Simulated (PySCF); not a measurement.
Computed structure and properties of [Cm(H2O)]3+

System: [Cm(H2O)]3+ (octet); start: template (C2v). Method: PySCF 2.14.0, UKS PBE0, Cm Stuttgart RSC 1997 with ECP60, O def2-SVP, H def2-SVP; non-relativistic Hamiltonian with scalar-relativistic core potentials where named; density fitting; no spin-orbit coupling.

Input of the relaxation:

```python
mol = gto.M(atom='''
Cm     0.00000     0.00000    -0.17516
O      0.00000     0.00000     2.33684
H      0.77000    -0.00000     2.92684
H     -0.77000     0.00000     2.92684''',
    basis={'Cm': 'Stuttgart RSC 1997', 'O': 'def2-SVP', 'H': 'def2-SVP'},
    ecp={'Cm': 'Stuttgart RSC 1997'},
    charge=3, spin=7)
mf = dft.UKS(mol, xc='PBE0')
mf.grids.atom_grid = (50, 194)  # f atoms: unpruned, at least (60, 302)
mf = mf.density_fit()  # fitting sets: Cm AutoAux, O def2-universal-JKFIT, H def2-universal-JKFIT
mf.conv_tol = 1e-08; mf.max_cycle = 55
mf.kernel(dm0)  # dm0: converged density of the start geometry
# quasi-Newton relaxation in Cartesian coordinates to a largest gradient under 0.00045 Eh/bohr, steps kept in the point group
```

Run from Python with OMP_NUM_THREADS=4; the lines above give its settings. Where DIIS fails, smearing, a level shift and second-order steps follow.
It took 35 s on 4 threads of Arm Neoverse V1 (shared host), from the converged density of the start.

Course of the relaxation:

```
step  energy above end (eV)  largest force component within the symmetry (eV/Å)
   0                 0.3736                                               3.084
   1                 0.1374                                               1.468
   2                 0.0580                                               1.829
   3                 0.0059                                               0.371
   4                 0.0003                                               0.083
   5                 0.0000                                               0.025
   6                 0.0000                                               0.007
```

Relaxed geometry (C2v):

```xyz
4

Cm    0.0000    0.0000    0.0248
O     0.0000    0.0000    2.2470
H     0.7825    0.0000    2.8718
H    -0.7825    0.0000    2.8718
```

```tsv
contact	Å
Cm1–O2 (H2O)	2.222
```

On the finer grid (75, 302):

```
HOMO                                                          : -28.05 eV
LUMO                                                          : -22.28 eV
Dipole about the centre of mass                               : 4.53 D
Spin squared                                                  : 15.756
Set of Mulliken populations of Cm1 outside the core potential : s 4.05, p 12.02, d 10.26, f 7.08
D3(BJ) dispersion energy (not in the energies)                : -0.056 eV
```

| atom | Mulliken (e) | Löwdin (e) | spin (e) |
| --- | --- | --- | --- |
| Cm1 | 2.58 | 2.26 | 7.00 |
| O2 | -0.31 | 0.24 | 0.00 |
| H3 | 0.37 | 0.25 | 0.00 |
| H4 | 0.37 | 0.25 | 0.00 |

On the grid (50, 194), as all that follows. Harmonic modes: a minimum; lowest 456 cm⁻¹ (negative: unstable), highest 3416 cm⁻¹, zero-point energy 0.640 eV.

Taking off one H2O (charge 0, singlet; the rest: octet) in vacuum, both parts rigid, costs 5.11 eV; the small basis without counterpoise inflates it. Parting with an electron moved from the ligand to the metal can be far cheaper, even downhill.

Rigid scan of H2O along the line from its metal:

distance to O2 (Å), energy (eV) and a bar:
```
     1.92      0.933 ##############################
     2.02      0.353 ###########
     2.12      0.075 ##
     2.22      0.000 
     2.32      0.056 ##
     2.42      0.193 ######
     2.62      0.594 ###################
```

One start shape was tried, so this needn't be the lowest isomer.

Open shells may have lower solutions than the one found.
